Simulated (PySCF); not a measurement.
**Diatomics of C with the halogens**

PBE0 with double-zeta basis sets in PySCF, for the lowest determinant that a PBE0 search found; no spin–orbit coupling. De refers to high-spin ground-configuration atoms. A positive dipole means M(−)C(+).

```csv
M,basis,state (unpaired electrons),Re (Å),ωe (cm⁻¹),De (eV),μ (D)
F,def2-SVPD,doublet (π ↑),1.270,1341,5.85,-0.79
Cl,def2-SVPD,doublet (π ↑),1.659,883,4.27,-1.43
Br,def2-SVP,doublet (π ↑),1.816,753,3.69,-1.64
I,x2c-SVPall,doublet (π ↑),2.035,648,3.02,-1.87
At,def2-SVP,doublet (π ↑),2.148,592,2.63,-2.01
```

The shortest bond is that of CF (1.270 Å), the longest that of AtC (2.148 Å). CF is bound most strongly (5.85 eV) and AtC least (2.63 eV).

The rows differ in basis set, which adds steps of its own.

Down a group the atoms grow and get heavier, so bonds lengthen and wavenumbers fall; this series shows no clear exception.

Spin–orbit coupling is left out, which matters for elements this heavy, above all for dissociation energies. States were picked by a PBE0 search and need not be the measured ground states.
